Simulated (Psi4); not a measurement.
Input for Psi4:
```
memory 2 GB

molecule mol {
0 1
Ge    1.192047    0.567145   -0.057544
C    -0.142915   -0.408134    1.024786
C    -1.471814   -0.751718    0.354175
C    -1.277870   -1.785959   -0.748685
C    -2.140609    0.498176   -0.204275
H     2.476959    0.637973    0.707558
H     1.518230   -0.074756   -1.368930
H     0.797422    1.980877   -0.347540
H    -0.336515    0.202444    1.911164
H     0.326339   -1.328314    1.382121
H    -2.131079   -1.185769    1.118189
H    -0.641060   -1.380685   -1.533697
H    -2.234282   -2.059389   -1.189360
H    -0.810996   -2.686346   -0.354447
H    -1.539402    0.907787   -1.016287
H    -2.241715    1.257541    0.568864
H    -3.130160    0.265812   -0.592240
}

set {
  basis sto-3g
  reference rks
  scf_type pk
  puream true
  d_convergence 1e-8
  dft_radial_points 99
  dft_spherical_points 590
}

energy('pbe0')
print_variables()
```

### Question
What dipole moment does PBE0/STO-3G (Psi4) give?

### Answer
0.34 D

### Question
What total energy does PBE0/STO-3G give?

### Answer
-2210.459541 Ha

### Question
Estimate the number of basis functions that PBE0/STO-3G returns for this input.

### Answer
50

### Question
Estimate the nuclear repulsion energy that PBE0/STO-3G returns for this input.

### Answer
366.4783 Eh
